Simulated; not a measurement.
Ligand exchange: SiH(CH3)(OH)2 + SiH3(CN) → SiH(CH3)(OH)(SiH3) + HOCN

Gas-phase species: SiH(CH3)(OH)2, singlet; SiH3(CN) (silyl cyanide), singlet; SiH(CH3)(OH)(SiH3), singlet; HOCN (cyanic acid) `N#CO`, singlet. The partners trade OH for SiH3: Si–OH and C–SiH3 bonds give way to Si–SiH3 and C–OH.

Shapes, held fixed at every level: PBE0-D4/def2-TZVP. Flexible molecules stand in one conformer, not always the lowest. Programs: an electronic-structure code. The zero-point and thermal change to 298 K, harmonic and unscaled (PBE0-D4/def2-TZVP), is -1.2 kJ/mol.

```tsv
level	kind	ΔH(298 K) (kJ/mol)	less CCSD(T)/CBS estimate	core time (sum over the molecules)
PBE-D4/def2-TZVPP	GGA	+206.2	-49.2	22 s
B3LYP-D4/def2-TZVPP	global hybrid	+236.7	-18.7	35 s
PBE0-D4/def2-TZVPP	global hybrid	+217.1	-38.3	24 s
wB97M-V/def2-TZVPP	range-separated hybrid	+249.5	-5.9	82 s
wB97X-V/def2-TZVPP	range-separated hybrid	+237.6	-17.8	67 s
MP2/def2-SVP	perturbation theory	+233.6	-21.8	–
CCSD(T)/CBS estimate	coupled cluster or CI	+255.4	0.0	–
```

The highest level, CCSD(T)/CBS estimate, gives ΔH(298 K) = +255.4 kJ/mol; the levels span +206.2 to +255.4. The column of differences is taken from that level and isn't an error. No measured value is set beside it here. The CBS estimate extrapolates MP2 from def2-TZVPP and def2-QZVPP and adds CCSD(T) − MP2 in the triple-zeta set, cores frozen. CCSD(T)/CBS estimate lies outside the range of the other correlated levels here, so it shouldn't be taken on trust. Core time is wall time times threads, on shared x86 and Arm servers, and rough.

Run times: 36 timed runs behind this (inputs of 4 to 12 atoms) took 0.4 s to 2.4 min of wall time each (median 4.6 s), on 2 to 4 threads of AMD EPYC 7R13 or Arm Neoverse V2 (where recorded), plus one NVIDIA H100 GPU for one of the runs. Some hosts and some GPUs were shared, and the program was a development build.
